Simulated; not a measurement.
Two isomers of CH5FOSSi: A = `C[Si](O)(F)S`, B = `OC(F)([SiH3])S`.

Computed with an electronic-structure code on PBE0-D4/def2-TZVP structures; ΔE is electronic, products minus reactants. CCSD(T)/CBS adds triple-zeta CCSD(T) − MP2 to the extrapolated MP2 energy (def2 sets, frozen cores). Functionals use def2-TZVPP. B3LYP here is the variant with VWN-RPA as its local correlation; programs differ in this. Each species was taken in one conformer, which may not be the lowest.

(1) Which is lower in electronic energy at CCSD(T)/CBS, and by how much? (Best estimate.)

(2) Give E(B) − E(A) in kJ/mol with HF/def2-TZVPP, B2PLYP, CCSD/def2-TZVPP, PBE-D4, PBE0-D4, r2SCAN-D4, B3LYP. (Best estimate.)

Largest T1 diagnostic: 0.013.

## Answers

(1) Computed: A, by 527.5 kJ/mol.

(2) Computed: HF/def2-TZVPP 535.6, B2PLYP 521.9, CCSD/def2-TZVPP 525.9, PBE-D4 486.3, PBE0-D4 507.0, r2SCAN-D4 516.9, B3LYP 509.5. None reverses the order clearly.

From PBE to PBE0 (25 % exact exchange), in def2-TZVPP and without D4, E(B) − E(A) moves by +20.7 kJ/mol.

Wall times of runs on species here (10 atoms): PBE-D4/def2-TZVPP single point (2 runs), 2 to 2.4 s each; CCSD(T)/def2-TZVPP single point (2 runs), 2 to 2.5 min each. They ran on 4 threads of Arm Neoverse V1 or Arm Neoverse V2. The hosts were shared with other jobs. The program was a development build.
